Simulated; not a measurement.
Bk XXI, configuration [Xe] 4f14 5d9. Calculated with a radial shooting solver on a logarithmic mesh with Libxc functionals: Dirac Kohn-Sham, relativistic LDA (MacDonald-Vosko exchange, VWN5 correlation), spin-unpolarised, spherical densities, finite nucleus; open shells fill j = l - 1/2 first; Fermi nuclear charge, rms radius 5.82 fm (estimated from 0.836 A^(1/3) + 0.57 fm).

Unscreened Slater integrals over Kohn-Sham orbitals (cm^-1). Large and small components are both included.

\begin{tabular}{lr}
integral & value \\ \hline
F0(5d5/2,5d5/2) & 267040 \\
F2(5d5/2,5d5/2) & 142150 \\
F4(5d5/2,5d5/2) & 98021 \\
F0(5d5/2,5d3/2) & 270540 \\
F2(5d5/2,5d3/2) & 143750 \\
G2(5d5/2,5d3/2) & 143180 \\
G4(5d5/2,5d3/2) & 98747 \\
F0(5d5/2,5p3/2) & 278280 \\
F2(5d5/2,5p3/2) & 147650 \\
G1(5d5/2,5p3/2) & 186620 \\
G3(5d5/2,5p3/2) & 118820 \\
F0(5d5/2,5p1/2) & 290140 \\
G3(5d5/2,5p1/2) & 109550 \\
F0(5d3/2,5d3/2) & 274250 \\
F2(5d3/2,5d3/2) & 145760 \\
F0(5d3/2,5p3/2) & 282420 \\
F2(5d3/2,5p3/2) & 150440 \\
G1(5d3/2,5p3/2) & 191050 \\
G3(5d3/2,5p3/2) & 121820 \\
F0(5d3/2,5p1/2) & 295130 \\
G1(5d3/2,5p1/2) & 182820 \\
F0(5p3/2,5p3/2) & 291630 \\
F2(5p3/2,5p3/2) & 157190 \\
F0(5p3/2,5p1/2) & 306040 \\
G2(5p3/2,5p1/2) & 153490 \\
F0(5p1/2,5p1/2) & 324280 \\
\end{tabular}

Time and hardware: the calculation behind this took 0.14 s of wall time on one thread (processor not recorded).
